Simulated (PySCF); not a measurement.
A series of related molecules.

All values: CAM-B3LYP/def2-SVPD (PySCF) at PBE0-D3(BJ)/def2-SVP geometries, gas phase, one conformer each. Core orbitals are frozen in the response; Δα² is half the sum of the squared differences of the principal polarisabilities. The calculation is non-relativistic, for germanium too.

(1) Rank by mean static polarisability, highest first.
A. `CB(C)[N]([SiH3])[GeH3]`
B. `O=C[N]([SiH3])[GeH3]`
C. `C=C[N]([SiH3])[GeH3]`

(2) Rank by HOMO–LUMO gap, highest first.
A. `[GeH3][N]([SiH3])B(C)C`
B. `C[N]([SiH3])[GeH3]`
C. `FC(F)(F)C[N]([SiH3])[GeH3]`
D. `O=C[N]([SiH3])[GeH3]`
E. `C=C[N]([SiH3])[GeH3]`

(3) Rank by polarisability anisotropy Δα, highest first.
A. `[CH3:1][CH2:2][CH2:3][N:4]([SiH3:5])[GeH3:6]` with C1–C2–C3–N4 -179°, C2–C3–N4–Si5 92°
B. `CB(C)[N]([SiH3])[GeH3]`
C. `[O:1]=[CH:2][N:3]([SiH3:4])[GeH3:5]` with O1–C2–N3–Si4 180°
D. `[CH2:1]=[CH:2][N:3]([SiH3:4])[GeH3:5]` with C1–C2–N3–Si4 180°
E. `[CH3:1][CH:2]([CH3:3])[N:4]([SiH3:5])[GeH3:6]` with C1–C2–N4–Si5 133°
F. `C[N]([SiH3])[GeH3]`

## Answers

(1) A (15.23 Å³), C (13.55 Å³), B (11.86 Å³).

(2) D (10.05 eV), A (9.88 eV), C (9.45 eV), B (8.98 eV), E (8.37 eV).

(3) D (4.58 Å³), B (4.02 Å³), C (3.33 Å³), A (2.88 Å³), F (2.24 Å³), E (2.00 Å³).

All values together:

```tsv
SMILES	formula	μ (D)	HOMO (eV)	LUMO (eV)	α (Å³)	Δα (Å³)	electrons	α per electron (Å³)	ΔSCF removal energy (eV)
FC(F)(F)C[N]([SiH3])[GeH3]	C2H8F3GeNSi	1.94	-8.71	0.74	13.46	2.21	100	0.135	9.25
CB(C)[N]([SiH3])[GeH3]	C2H12BGeNSi	0.52	-9.16	0.72	15.23	4.02	82	0.186	9.68
O=C[N]([SiH3])[GeH3]	CH7GeNOSi	2.86	-9.34	0.71	11.86	3.33	74	0.160	9.98
CCC[N]([SiH3])[GeH3]	C3H13GeNSi	0.91	-8.07	0.92	15.25	2.88	84	0.182	8.54
C=C[N]([SiH3])[GeH3]	C2H9GeNSi	0.73	-7.51	0.85	13.55	4.58	74	0.183	8.12
C[N]([SiH3])[GeH3]	CH9GeNSi	0.79	-8.12	0.86	11.75	2.24	68	0.173	8.70
CC(C)[N]([SiH3])[GeH3]	C3H13GeNSi	1.01	-8.03	0.88	15.11	2.00	84	0.180	8.48
```

Conformers: `[F:1][C:2]([F:3])([F:4])[CH2:5][N:6]([SiH3:7])[GeH3:8]` with C2–C5–N6–Si7 -87°; `[O:1]=[CH:2][N:3]([SiH3:4])[GeH3:5]` with O1–C2–N3–Si4 180°; `[CH3:1][CH2:2][CH2:3][N:4]([SiH3:5])[GeH3:6]` with C1–C2–C3–N4 -179°, C2–C3–N4–Si5 92°; `[CH2:1]=[CH:2][N:3]([SiH3:4])[GeH3:5]` with C1–C2–N3–Si4 180°; `[CH3:1][CH:2]([CH3:3])[N:4]([SiH3:5])[GeH3:6]` with C1–C2–N4–Si5 133°.

Problem. By how much does the ΔSCF value exceed −ε(HOMO) over the species that have both?

Solution. By 0.45 to 0.64 eV, 0.54 eV on average, over 7 species.

Run times: 7 timed runs behind this (TDDFT CAM-B3LYP/def2-SVPD; inputs of 12 to 19 atoms) needed 53 s to 3.7 min of wall time each (median 98 s), on one thread of Arm Neoverse V1 or Arm Neoverse V2. The hosts were shared with other jobs, which can slow a run.
